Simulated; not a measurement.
`C[S][Zn][Cl]` + NH₃ → `C[S][Zn][NH2]` + HCl at 700 K and 1 bar (ligand exchange at a Zn–Cl bond).

Program: an electronic-structure code. Geometries: PBE0-D4/def2-TZVP. ΔE: electronic, gas phase. CCSD(T)/CBS adds triple-zeta CCSD(T) − MP2 to the extrapolated MP2 energy (def2 sets, frozen cores). This one scheme is used for every species. Scalar relativity is left out up to krypton. Each species was taken in one conformer, which may not be the lowest.

| species | CCSD(T)/CBS energy (Eh) | H − E (kJ/mol) | S (J/(mol·K)) |
| --- | --- | --- | --- |
| `C[S][Zn][Cl]` | -2675.87800 | 166.1 | 435.0 |
| NH₃ | -56.50880 | 116.9 | 226.5 |
| `C[S][Zn][NH2]` | -2271.95901 | 238.9 | 458.9 |
| HCl | -460.38127 | 38.4 | 211.8 |

H − E and S are ideal-gas, rigid-rotor, harmonic terms from PBE0-D4/def2-TZVP, for one conformer and one mirror image of each species. 1 Eh = 2625.50 kJ/mol, R = 8.31446 J/(mol·K).

**Question.** By hand: ΔE, ΔH, ΔS and ΔG.

**Answer.** ΔE = (-2271.95901) + (-460.38127) − (-2675.87800) − (-56.50880) = 0.04652 Eh = 122.1 kJ/mol. Δ(H − E) = 238.9 + 38.4 − 166.1 − 116.9 = -5.7, so ΔH = 116.4 kJ/mol. ΔS = 458.9 + 211.8 − 435.0 − 226.5 = 9.2 J/(mol·K). ΔG = 116.4 − 700 × (9.2)/1000 = 110.0 kJ/mol.

**Question.** By hand: the equilibrium constant, and the temperature at which ΔG would vanish if ΔH and ΔS stayed fixed.

**Answer.** log₁₀ K = −ΔG/(RT ln 10) = -8.2. ΔG = 0 at ΔH/ΔS = 12652 K, far beyond where these terms or the molecules hold.

The number of gas molecules stays the same, so ΔS is small and ΔH decides. A doubt of 5 kJ/mol in ΔE shifts log₁₀ K by 0.4 here. Other conformers and mirror images would add mixing entropy, several J/(mol·K) or more a flexible species. These are equilibria of isolated gas molecules and say nothing of rates. Largest T1 diagnostic: 0.014 (customary marks: 0.02 for closed shells, 0.045 for open ones).

Wall-clock times of runs on species here (2 to 9 atoms): PBE0-D4/def2-TZVP relaxation (4 runs), 0.65 to 47 s each; PBE0-D4/def2-TZVP vibrational analysis (4 runs), 1.5 s to 2 min each. They ran on 2 to 4 threads of various AMD EPYC, Arm Neoverse and Intel Xeon processors (where recorded). Some hosts were shared with other jobs. The program was a development build.
